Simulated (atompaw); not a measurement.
# Cutoff test, Po, PAW (atompaw)

atompaw 4.2.0.5 input, output lines left out:

```
Po 84
GGA-PBE loggrid 2001 logderivrange -3 5 201
6 6 5 4 0 0
6 1 4
0 0 0
c
c
c
c
c
v
c
c
c
c
v
c
c
c
c
1
2.45 2.05 2.45 1.95
y
-0.05
n
y
-0.1
n
custom polynom2 7 10 vanderbiltortho sinc
bessel
2.15
2.45
2.45
2.45
```

The pseudo-atom Hamiltonian at the reference potential is diagonalised in spherical Bessel functions j_l(qr) that vanish at 20 bohr, with q² up to the cutoff. All-electron valence levels (Ry): 6s -0.9697, 6p -0.4242.

Problem. How do the lowest levels (Ry) of each channel move with the cutoff, and are there ghosts?

Solution.

| cutoff (Ry) | s #1 | p #1 | d #1 | d #2 | f #1 | Σ f·Δε (mRy) |
| --- | --- | --- | --- | --- | --- | --- |
| 8 | -0.9666 | -0.4163 | 0.0233 | 0.0894 | 0.1108 | 38.1 |
| 12 | -0.9692 | -0.4231 | 0.0231 | 0.0893 | 0.1108 | 5.6 |
| 15 | -0.9693 | -0.4234 | 0.0231 | 0.0893 | 0.1108 | 4.5 |
| 21 | -0.9697 | -0.4238 | 0.0231 | 0.0893 | 0.1108 | 1.8 |
| 25 | -0.9697 | -0.4241 | 0.0231 | 0.0893 | 0.1108 | 0.6 |
| 35 | -0.9697 | -0.4242 | 0.0231 | 0.0893 | 0.1108 | 0.3 |
| 400 | -0.9698 | -0.4242 | 0.0231 | 0.0893 | 0.1108 | 0.0 |

Result: no extra level below or beside the all-electron valence levels (s, p, d, f tested); 10 mRy is reached at 12 Ry and 1 mRy at 25 Ry.

The atompaw run behind this took 1 s on one thread (processor not recorded).
